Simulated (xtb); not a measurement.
xtb input:

```bash
xtb mol.xyz --gfn 2 --sp --chrg -1 --uhf 1
```
mol.xyz:
```
3

Be    -0.16099011    -0.75330412    -0.36115324
Cl     1.23338061     0.37934056    -1.10525381
Cl    -1.19550058    -0.20209253     1.19023104
```

Question: Which total energy does the run end on?

Answer: -10.04591 Eh (GFN2-xTB).
